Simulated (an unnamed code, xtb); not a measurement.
One start relaxed at several levels (xtb for GFN2-xTB, else the unnamed code in def2-TZVP; correlated levels with the program's default frozen cores; the unnamed code runs restricted): disilylmethane (intended: SMILES [SiH3]C[SiH3]), torsions set: Si1-C2-Si3-H9 = -60 deg, H4-Si1-C2-Si3 = 120 deg.

```xyz
11

Si    -1.1741     0.7071    -0.8652
C      0.2232    -0.5288    -0.5096
Si     1.0283    -0.3596     1.2014
H     -0.8293     1.5228    -2.0351
H     -2.4173    -0.0181    -1.1408
H     -1.3614     1.5893     0.2896
H      0.9936    -0.4199    -1.2742
H     -0.1663    -1.5416    -0.6174
H      1.6101     0.9763     1.3471
H      2.0763    -1.3714     1.3575
H      0.0169    -0.5562     2.2466
```
Charge 0, spin multiplicity 1.

MP2 started from a stationary point reached with B3LYP (VWN5)/def2-TZVP, without a dispersion correction. The start has about Cs symmetry, which a relaxation tends to keep; saddle points are then followed down their imaginary modes, and whether a run stops on one can hang on numerical noise. Bonds are judged by distance (1.2 times the sum of covalent radii, 1.32 for bridging hydrogen, 1.5 where pieces are held stiffly; atoms across a flat four-ring of two O, N, S or halogen bridges, and doubly bridged s-block atoms, are not joined).

```json
[
 {"level": "GFN2-xTB", "first stationary point": "first-order saddle, 112i cm⁻¹", "lowering from it (kcal/mol)": "1.1", "final structure": "same bonds", "point group": "C2v", "C–Si bonds (Å)": "1.899", "C–H bonds (Å)": "1.091", "Si–H bonds (Å)": "1.464 to 1.467", "lowest mode (cm⁻¹)": "103", "rough cost (core-s, shared machine)": "-"},
 {"level": "B3LYP (VWN5)-D3(BJ)", "first stationary point": "first-order saddle, 116i cm⁻¹", "lowering from it (kcal/mol)": "1.1", "final structure": "same bonds", "point group": "C2v", "C–Si bonds (Å)": "1.878", "C–H bonds (Å)": "1.095", "Si–H bonds (Å)": "1.483 to 1.484", "lowest mode (cm⁻¹)": "76", "rough cost (core-s, shared machine)": "500"},
 {"level": "MP2", "first stationary point": "first-order saddle, 123i cm⁻¹", "lowering from it (kcal/mol)": "1.2", "final structure": "same bonds", "point group": "C2v", "C–Si bonds (Å)": "1.875", "C–H bonds (Å)": "1.095", "Si–H bonds (Å)": "1.480", "lowest mode (cm⁻¹)": "78", "rough cost (core-s, shared machine)": "1000 (from a pre-relaxed start)"}
]
```
